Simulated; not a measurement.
Results of a calculation; reference values are marked as such.
All-electron atom: Cu IV in [Ar] 3d8. Code: a radial shooting solver on a logarithmic mesh with Libxc functionals. Model: Dirac Kohn-Sham, PBEsol, spin-unpolarised, spherical densities, finite nucleus; open shells are shared between the two j in proportion to 2j + 1; Fermi nuclear charge, rms radius 3.8823 fm.

Unscreened Slater integrals over Kohn-Sham orbitals (eV). Large and small components are both included.

\begin{tabular}{lr}
integral & value \\ \hline
F0(3d5/2,3d5/2) & 29.363 \\
F2(3d5/2,3d5/2) & 13.627 \\
F4(3d5/2,3d5/2) & 8.4845 \\
F0(3d5/2,3d3/2) & 29.440 \\
F2(3d5/2,3d3/2) & 13.661 \\
G2(3d5/2,3d3/2) & 13.646 \\
G4(3d5/2,3d3/2) & 8.4971 \\
F0(3d5/2,3p3/2) & 31.074 \\
F2(3d5/2,3p3/2) & 14.701 \\
G1(3d5/2,3p3/2) & 18.128 \\
G3(3d5/2,3p3/2) & 11.027 \\
F0(3d5/2,3p1/2) & 31.272 \\
G3(3d5/2,3p1/2) & 11.095 \\
F0(3d3/2,3d3/2) & 29.518 \\
F2(3d3/2,3d3/2) & 13.696 \\
F0(3d3/2,3p3/2) & 31.159 \\
F2(3d3/2,3p3/2) & 14.740 \\
G1(3d3/2,3p3/2) & 18.161 \\
G3(3d3/2,3p3/2) & 11.049 \\
F0(3d3/2,3p1/2) & 31.359 \\
G1(3d3/2,3p1/2) & 18.314 \\
F0(3p3/2,3p3/2) & 33.228 \\
F2(3p3/2,3p3/2) & 16.597 \\
F0(3p3/2,3p1/2) & 33.451 \\
G2(3p3/2,3p1/2) & 16.688 \\
F0(3p1/2,3p1/2) & 33.680 \\
\end{tabular}

Time and hardware: the calculation behind this took 0.11 s of wall time on one thread (processor not recorded).
